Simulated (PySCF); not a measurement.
Ga2(mu-NMe2)2(H)4 (C4H16Ga2N2), SMILES C[N](C)[GaH2].C[N](C)[GaH2] (of the two monomers; the molecule is their bridged dimer), neutral, multiplicity 1.

The structure is a stationary point at r2SCAN-D4/def2-SVP. The isomer is the one that the SMILES or the coordinates give; other isomers of the formula were not compared.

Two levels are set side by side: TDA-PBE/def2-SVP (PySCF) and TDA-M06-2X/def2-SVP (PySCF). Vertical, same geometry. The lowest singlet is HOMO→LUMO 100 % with PBE and HOMO→LUMO 95 % with the other functional; states are paired by order. Differences are taken from unrounded values.

```tsv
quantity	TDA-M06-2X
lowest singlet excitation (eV)	6.39
lowest triplet excitation (TDA) (eV)	6.24
```

What does TDA-PBE give, and how far is it from TDA-M06-2X? (The exact figures need the calculation; the answer reports its results.)


```tsv
quantity	TDA-PBE	TDA-PBE minus TDA-M06-2X
lowest singlet excitation (eV)	5.36	-1.03
lowest triplet excitation (TDA) (eV)	5.22	-1.02
```

A lower first singlet is the usual sign of a functional without exact exchange. Differences between two approximate levels are no errors against the true value.

Rough cost on one machine, each run with all the roots and properties that it gave: TDA-M06-2X against TDA-PBE about 10 times.
